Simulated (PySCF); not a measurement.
Series: (BN)n rings. Isolated molecules, 0 K electronic values unless said otherwise. Each species was relaxed from one start; no search for lower structures was made at this level. Multiplicities of some members were assumed.

These are CAM-B3LYP-D3(BJ)/def2-SVP in PySCF 2.14.0 values and carry that method's errors. All candidates: neutral, multiplicity 1. Excitations are Tamm–Dancoff values on a coarser integration grid. The basis has no diffuse functions, so Rydberg states are missing or too high.

S1 excitation (TDA): 5.45 eV
HOMO: -8.71 eV
T1 excitation (TDA): 5.21 eV

### Question
Which member has these values?
A. cyclo-B6N6
B. cyclo-B5N5
C. cyclo-B12N12

### Answer
C, cyclo-B12N12. The others give cyclo-B6N6: 5.39 eV, -8.90 eV, 5.18 eV; cyclo-B5N5: 6.49 eV, -9.60 eV, 6.19 eV
